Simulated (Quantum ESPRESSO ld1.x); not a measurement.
Values are calculated unless marked as measured or tabulated.
All-electron atom: Cm III in [Rn] 5f8. Code: ld1.x of Quantum ESPRESSO 7.5. Model: scalar-relativistic Kohn-Sham, LDA (Slater exchange, Perdew-Wang correlation), spin-polarised, spherical densities, point nucleus; open shells are filled with parallel spins first.

Normalised radial functions P(r) = r R(r), r in bohr:

```
   r/bohr * 5f up (the largest magnitude, 0.956, reaches the edge; | marks zero)
0.0006038                             *
0.0007029                             *
0.0008117                             *
 0.000945                             *
 0.001091                             *
  0.00126                             *
 0.001467                             *
 0.001695                             *
 0.001957                             *
 0.002278                             *
 0.002631                             *
 0.003063                             *
 0.003537                             *
 0.004085                             *
 0.004756                             *
 0.005493                             *
 0.006343                             *
 0.007385                             *
 0.008528                             *
 0.009928                             *
  0.01147                             *
  0.01324                             *
  0.01542                             *
   0.0178                             *
  0.02073                             *
  0.02394                             *
  0.02764                             *
  0.03218                             *
  0.03717                             *
  0.04292                             |*
  0.04997                             |*
  0.05771                             | *
  0.06718                             | *
  0.07759                             |  *
   0.0896                             |   *
   0.1043                             |     *
   0.1205                             |       *
   0.1391                             |         *
    0.162                             |           *
   0.1871                             |            *
   0.2178                             |             *
   0.2515                             |            *
   0.2904                             |          *
   0.3381                             |      *
   0.3905                             |*
   0.4546                       *     |
    0.525                 *           |
   0.6063          *                  |
   0.7059      *                      |
   0.8152   *                         |
   0.9414  *                          |
    1.096   *                         |
    1.266      *                      |
    1.474         *                   |
    1.702             *               |
    1.965                *            |
    2.288                   *         |
    2.642                      *      |
    3.052                        *    |
    3.553                          *  |
    4.103                           * |
    4.776                            *|
    5.516                             *
```

5f up: eigenvalue -18.243 eV, 1 radial node at r = 0.401 bohr, <r> = 1.25 bohr, 90 % of the charge inside 2.03 bohr.

Cost: the calculation behind this took 1.1 s of wall time on one thread (processor not recorded).
